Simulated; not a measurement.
The numbers below are computed, except where a source is named.
Species: Ac+. Configuration: [Rn] 7s1 7p1 (not the ground configuration). Code: a radial shooting solver on a logarithmic mesh with Libxc functionals. Model: scalar-relativistic Kohn-Sham, PBE, spin-polarised, spherical densities, point nucleus; open shells are filled with parallel spins first (spin-orbit coupling, left out, can overturn this in heavy ions).

Normalised radial functions P(r) = r R(r), r in bohr:

r           6p up    7s up    7p up
0.000919   0.0016   0.0209   0.0006
0.001497   0.0034   0.0284   0.0013
0.002419   0.0074   0.0367   0.0028
0.003941   0.0159   0.0441   0.0059
0.00642    0.0331   0.0454   0.0123
0.01046    0.0646   0.0320   0.0241
0.01704    0.1116  -0.0043   0.0416
0.02754    0.1505  -0.0531   0.0560
0.04486    0.1106  -0.0641   0.0411
0.07307   -0.0737   0.0230  -0.0275
0.119     -0.2082   0.0969  -0.0774
0.1939     0.0808  -0.0560   0.0305
0.3159     0.2681  -0.0987   0.0988
0.5105    -0.2959   0.1800  -0.1121
0.8317    -0.2424  -0.0246  -0.0767
1.355      0.6753  -0.3004   0.2512
2.207      0.7238   0.2237   0.0603
3.596      0.2042   0.6033  -0.4560
5.811      0.0149   0.2896  -0.4372
9.466      0.0001   0.0286  -0.0994
15.42      0.0000   0.0003  -0.0035

6p up: eigenvalue -28.242 eV, 4 radial nodes at r = 0.0622, 0.177, 0.411, 0.950 bohr, <r> = 1.95 bohr, 90 % of the charge inside 2.81 bohr. 7s up: eigenvalue -10.382 eV, 6 radial nodes at r = 0.0163, 0.0665, 0.171, 0.377, 0.811, 1.88 bohr, <r> = 3.90 bohr, 90 % of the charge inside 5.52 bohr. 7p up: eigenvalue -6.542 eV, 5 radial nodes at r = 0.0621, 0.177, 0.409, 0.928, 2.34 bohr, <r> = 4.93 bohr, 90 % of the charge inside 7.01 bohr.

The calculation behind this took 0.46 s of wall time on one thread of Arm Neoverse N1. The host was shared, so the time is rough.
